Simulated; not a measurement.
Mulliken charges of C$_{2}$H$_{5}$NSi, SMILES `NC#C[SiH3]` from PBE/def2-TZVPP (PBE0-D4/def2-TZVP geometry).

```json
{"atom": "N1", "x (Å)": "0.047", "y (Å)": "2.300", "z (Å)": "-0.793", "charge (e)": "-0.278"}
{"atom": "C2", "x (Å)": "0.024", "y (Å)": "1.039", "z (Å)": "-0.356", "charge (e)": "0.123"}
{"atom": "C3", "x (Å)": "-0.018", "y (Å)": "-0.090", "z (Å)": "0.084", "charge (e)": "-0.320"}
{"atom": "Si4", "x (Å)": "-0.076", "y (Å)": "-1.771", "z (Å)": "0.737", "charge (e)": "0.258"}
{"atom": "H5", "x (Å)": "0.957", "y (Å)": "2.722", "z (Å)": "-0.891", "charge (e)": "0.194"}
{"atom": "H6", "x (Å)": "-0.581", "y (Å)": "2.521", "z (Å)": "-1.551", "charge (e)": "0.194"}
{"atom": "H7", "x (Å)": "1.304", "y (Å)": "-2.311", "z (Å)": "0.850", "charge (e)": "-0.056"}
{"atom": "H8", "x (Å)": "-0.859", "y (Å)": "-2.641", "z (Å)": "-0.179", "charge (e)": "-0.057"}
{"atom": "H9", "x (Å)": "-0.709", "y (Å)": "-1.816", "z (Å)": "2.081", "charge (e)": "-0.058"}
```

Question: By hand: the dipole of these point charges (1 e Å = 4.8032 D).

Answer: Σ q r = (0.066, 0.463, -0.292) e Å, of length 0.551 e Å = 2.65 D.

Question: How does the dipole of the full density compare? (Estimate.)

Answer: the program gave: (0.095, 0.495, -0.373) e Å, 3.01 D; the point charges give 0.88 times that, at 5° from its direction.

Point charges leave out the atoms' own dipoles, such as those of lone pairs, and Mulliken's split depends on the basis, so the close match here is no proof of good charges.

Wall times of runs on this molecule (9 atoms): PBE0-D4/def2-TZVPP single point, 2.8 s; PBE0-D4/def2-TZVP relaxation, 18 s; PBE0-D4/def2-TZVP vibrational analysis, 2 min. They ran on 2 threads of Arm Neoverse V1. The hosts were shared, and the program was a development build.
